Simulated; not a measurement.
Reactions of CH10AlNSi2, SMILES `C[SiH]([AlH2])N[SiH3]`.

Calculated with an electronic-structure code (gas phase, PBE0-D4/def2-TZVP geometries, no zero-point term in ΔE). CCSD(T)/CBS adds triple-zeta CCSD(T) − MP2 to the extrapolated MP2 energy (def2 sets, frozen cores). This one scheme is used for every species. DFT in def2-TZVPP. def2 core potentials past Kr. For Ga, In, Se outer-core shells are correlated without core-valence functions, which leaves a few kJ/mol of doubt a bond. Scalar relativity is left out up to krypton. One conformer a species, not always the lowest. Close contacts that the SMILES don't draw, and that count in the energies: H···Al 2.00 Å in `C[SiH]([AlH2])N[SiH3]`; Al···Cl 2.59 Å in `C=C(Cl)[SiH2][AlH2]`.

```json
{"reaction": "`C[SiH]([AlH2])N[SiH3]` + `O[SiH2][SeH]` → `O[SiH2][Se][SiH3]` + `C[SiH](N)[AlH2]`", "r2SCAN-D4 (kJ/mol)": "10", "ωB97X-V (kJ/mol)": "9", "CCSD/CBS(def2) (kJ/mol)": "6"}
{"reaction": "`C[SiH]([AlH2])N[SiH3]` + `[OH][Ga]([OH])[OH]` → `[OH][Ga]([OH])[O][SiH3]` + `C[SiH](N)[AlH2]`", "r2SCAN-D4 (kJ/mol)": "-19", "ωB97X-V (kJ/mol)": "-25", "CCSD/CBS(def2) (kJ/mol)": "-29"}
{"reaction": "`C[SiH]([AlH2])N[SiH3]` + `CBC` → `C[B](C)[AlH2]` + `C[SiH2]N[SiH3]`", "r2SCAN-D4 (kJ/mol)": "52", "ωB97X-V (kJ/mol)": "46", "CCSD/CBS(def2) (kJ/mol)": "42"}
{"reaction": "`C[SiH]([AlH2])N[SiH3]` + `C=C(Cl)[SiH2]S` → `C[SiH](S)N[SiH3]` + `C=C(Cl)[SiH2][AlH2]`", "r2SCAN-D4 (kJ/mol)": "-25", "ωB97X-V (kJ/mol)": "-24", "CCSD/CBS(def2) (kJ/mol)": "-23"}
{"reaction": "`C[SiH]([AlH2])N[SiH3]` + `[F][AlH][SeH]` → `C[SiH](F)N[SiH3]` + `[AlH2][AlH][SeH]`", "r2SCAN-D4 (kJ/mol)": "31", "ωB97X-V (kJ/mol)": "24", "CCSD/CBS(def2) (kJ/mol)": "20"}
{"reaction": "`C[SiH]([AlH2])N[SiH3]` + `[OH][In]([OH])[SH]` → `[OH][In]([SH])[O][SiH3]` + `C[SiH](N)[AlH2]`", "r2SCAN-D4 (kJ/mol)": "-24", "ωB97X-V (kJ/mol)": "-30", "CCSD/CBS(def2) (kJ/mol)": "-36"}
{"reaction": "`C[SiH]([AlH2])N[SiH3]` + `C=NCS` → `C=NCS[SiH3]` + `C[SiH](N)[AlH2]`", "r2SCAN-D4 (kJ/mol)": "17", "ωB97X-V (kJ/mol)": "15", "CCSD/CBS(def2) (kJ/mol)": "16"}
{"reaction": "`C[SiH]([AlH2])N[SiH3]` + `O[SiH2]N[SiH3]` → `[SiH3]N[SiH2]O[SiH3]` + `C[SiH](N)[AlH2]`", "r2SCAN-D4 (kJ/mol)": "-26", "ωB97X-V (kJ/mol)": "-32", "CCSD/CBS(def2) (kJ/mol)": "-35"}
{"reaction": "`C[SiH]([AlH2])N[SiH3]` + `CCl` → `C[SiH]([AlH2])Cl` + `CN[SiH3]`", "r2SCAN-D4 (kJ/mol)": "-12", "ωB97X-V (kJ/mol)": "-17", "CCSD/CBS(def2) (kJ/mol)": "-17"}
{"reaction": "`C[SiH]([AlH2])N[SiH3]` + `[SiH3]OP` → `C[SiH]([AlH2])O[SiH3]` + `[SiH3]NP`", "r2SCAN-D4 (kJ/mol)": "-23", "ωB97X-V (kJ/mol)": "-28", "CCSD/CBS(def2) (kJ/mol)": "-31"}
```

Task: Give the CCSD(T)/CBS values in the same order. (Best estimate.)

Result: the program gave: 7, -24, 45, -24, 25, -31, 16, -31, -13, -27 kJ/mol.

Largest T1 diagnostic: 0.016, for `[OH][In]([OH])[SH]`.

Wall times of runs on species here (5 to 15 atoms): PBE0-D4/def2-TZVPP single point (27 runs), 1.3 to 5.5 s each on 2 to 4 threads, plus one NVIDIA H100 GPU for 3 of the runs; wB97X-V/def2-TZVPP single point (27 runs), 2.7 to 15 s each on 2 to 4 threads, plus one NVIDIA H100 GPU for 3 of the runs; PBE0-D4/def2-TZVP relaxation (26 runs), 6.5 s to 4 min each on 2 to 4 threads, plus one NVIDIA H100 GPU for 4 of the runs; PBE0-D4/def2-TZVP vibrational analysis (17 runs), 16 s to 3.7 min each on 2 to 4 threads. They ran on various AMD EPYC, Arm Neoverse and Intel Xeon processors (where recorded). Some hosts and some GPUs were shared, so the times are rough. The program was a development build.
